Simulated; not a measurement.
Values are calculated unless marked as measured or tabulated.
Cm6+, configuration [Rn] 5f4. Code: a radial shooting solver on a logarithmic mesh with Libxc functionals. Model: scalar-relativistic Kohn-Sham, PBEsol, spin-polarised, spherical densities, finite nucleus; open shells are filled with parallel spins first (spin-orbit coupling, left out, can overturn this in heavy ions); Fermi nuclear charge, rms radius 5.8153 fm.

Unscreened Slater integrals over Kohn-Sham orbitals (eV). They are taken over the spin-up orbitals.

| integral | value |
|---|---|
| F0(5f,5f) | 23.088 |
| F2(5f,5f) | 11.785 |
| F4(5f,5f) | 7.7997 |
| F6(5f,5f) | 5.7641 |
| F0(5f,6p) | 18.319 |
| F2(5f,6p) | 8.1968 |
| G2(5f,6p) | 4.9106 |
| G4(5f,6p) | 3.7719 |
| F0(5f,6s) | 20.554 |
| G3(5f,6s) | 6.2495 |
| F0(5f,5d) | 26.072 |
| F2(5f,5d) | 12.847 |
| F4(5f,5d) | 8.4189 |
| G1(5f,5d) | 15.542 |
| G3(5f,5d) | 9.6795 |
| G5(5f,5d) | 6.9383 |
| F0(6p,6p) | 16.186 |
| F2(6p,6p) | 8.9403 |
| F0(6p,6s) | 17.395 |
| G1(6p,6s) | 10.995 |
| F0(6p,5d) | 19.485 |
| F2(6p,5d) | 6.8741 |
| G1(6p,5d) | 2.0090 |
| G3(6p,5d) | 1.9626 |
| F0(6s,6s) | 19.103 |
| F0(6s,5d) | 22.302 |
| G2(6s,5d) | 3.8975 |
| F0(5d,5d) | 30.723 |
| F2(5d,5d) | 16.302 |
| F4(5d,5d) | 11.141 |

Derived for the open shells (J is the average intra-shell exchange parameter used in DFT+U). 5f: F4/F2 = 0.662, F6/F2 = 0.489, J = (286 F2 + 195 F4 + 250 F6)/6435 = 0.9841 eV.

Cost: the run behind this took 0.34 s on one thread (processor not recorded).
